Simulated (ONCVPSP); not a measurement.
An odd input for ONCVPSP 4.0.1 (plutonium (Pu))

Command:

```bash
oncvpsp.x < Pu.dat > Pu.out
```

Input:

```
# ATOM AND REFERENCE CONFIGURATION
# atsym  z   nc   nv     iexc    psfile
  Pu 94.00   13    4        4      upf
#
#   n    l    f
    1    0    2.00
    2    0    2.00
    2    1    6.00
    3    0    2.00
    3    1    6.00
    3    2   10.00
    4    0    2.00
    4    1    6.00
    4    2   10.00
    4    3   14.00
    5    0    2.00
    5    1    6.00
    5    2   10.00
    5    3    6.00
    6    0    2.00
    6    1    6.00
    7    0    2.00
#
# PSEUDOPOTENTIAL AND OPTIMIZATION
# lmax
    2
#
#   l,   rc,      ep,       ncon, nbas, qcut
    0    2.55    0.00    4    7    4.80
    1    2.55    0.00    3    8    6.60
    2    2.55    0.39    4    8    3.80
    3    1.65    0.00    4    8    8.80
#
# LOCAL POTENTIAL
# lloc, lpopt,  rc(5),   dvloc0
    3    5    1.65    0.00
#
# VANDERBILT-KLEINMAN-BYLANDER PROJECTORs
# l, nproj, debl
    0    3    0.50
    1    2    1.00
    2    1    3.40
    3    0    2.10
#
# MODEL CORE CHARGE
# icmod, fcfact, rcfact
    2    0.20    0.75
#
# LOG DERIVATIVE ANALYSIS
# epsh1, epsh2, depsh
   -3.00    5.00    0.02
#
# OUTPUT GRID
# rlmax, drl
    6.00    0.01
#
# TEST CONFIGURATIONS
# ncnf
    4
# nvcnf
#   n    l    f
    4
    5    3    6.00
    6    0    2.00
    6    1    6.00
    7    0    1.00
#
    4
    5    3    6.00
    6    0    2.00
    6    1    6.00
    7    0    0.00
#
    4
    5    3    5.00
    6    0    2.00
    6    1    6.00
    7    0    0.00
#
    5
    5    3    6.00
    6    0    2.00
    6    1    6.00
    7    0    0.00
    6    2    1.00
#
```

Output:

```
ONCVPSP  (Optimized Norm-Conservinng Vanderbilt PSeudopotential)
scalar-relativistic version 4.0.1

Read ERROR, input data file line  32
Program will stop
```

**Question.** This input was made by a single change from one that runs to its end. What was changed?

**Answer.** The change: lmax lowered by one with the lists unchanged. The program refuses the input: "Read ERROR, input data file line 32".
